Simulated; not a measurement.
Species: Ra L. Configuration: [Kr] 4d3. Calculated with a radial shooting solver on a logarithmic mesh with Libxc functionals: scalar-relativistic Kohn-Sham, PBE, spin-unpolarised, spherical densities, point nucleus.

Normalised radial functions P(r) = r R(r), r in bohr:

```
   r/bohr * 3p (the largest magnitude, 2.74, reaches the edge; | marks zero)
 0.000647                             *
0.0009499                             *
 0.001384                             *
 0.002031                             |*
 0.002982                             |*
 0.004378                             | *
 0.006377                             |  *
 0.009362                             |     *
  0.01374                             |        *
  0.02018                             |            *
  0.02963                             |               *
  0.04315                             |             *
  0.06335                             |  *
    0.093              *              |
   0.1365  *                          |
   0.1989       *                     |
    0.292                     *       |
   0.4286                            *|
   0.6293                             *
   0.9166                             *
    1.346                             *
```

3p: eigenvalue -6306.0 eV, 1 radial node at r = 0.0682 bohr, <r> = 0.159 bohr, 90 % of the charge inside 0.237 bohr.

The calculation behind this took 0.13 s on one thread (processor not recorded).
